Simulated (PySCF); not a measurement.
Lowest empty level (eV) of eight silicon and germanium compounds: PBE beside CAM-B3LYP, computed with PySCF for isolated molecules in the bases named; differences from unrounded values. The eight are the first of their class met in an unordered collection, after screening for sound electronic states; none was chosen by its value. Each molecule has one DFT geometry for both levels.

| molecule | basis | CAM-B3LYP | PBE | difference |
|---|---|---|---|---|
| C2H5ClSi2, SMILES C#C[Si@@H]([SiH3])Cl | def2-TZVP | 0.06 | -1.96 | -2.02 |
| Si(H)(Br)(NH2)2 (BrH₅N₂Si), SMILES [SiH](N)(Br)N | def2-TZVP | 1.60 | -0.06 | -1.66 |
| GeHFBr2, SMILES [F][GeH]([Br])[Br] | def2-TZVP | -0.88 | -2.78 | -1.90 |
| C3H6OSi, SMILES C1=C[SiH2]CO1 | def2-TZVP | 1.27 | -0.86 | -2.13 |
| C2H7ClOSi2, SMILES O[SiH2]/C(Cl)=C/[SiH3] | def2-TZVP | -0.32 | -2.35 | -2.03 |
| Si(Cl)(Br)(NH2)2 (BrClH₄N₂Si), SMILES Cl[Si](N)(Br)N | def2-TZVP | 1.27 | -0.55 | -1.82 |
| CH7FOSi2, SMILES O[SiH2][SiH2]CF | def2-TZVP | 0.33 | -1.50 | -1.82 |
| Si(H)(NCO)(OH)2 (CH3NO3Si), SMILES O=C=N[SiH](O)O | def2-TZVP | 1.16 | -0.67 | -1.83 |

PBE lies below CAM-B3LYP in 8 and above it in 0 of the eight; the mean signed difference is -1.90 and the largest -2.13 eV.
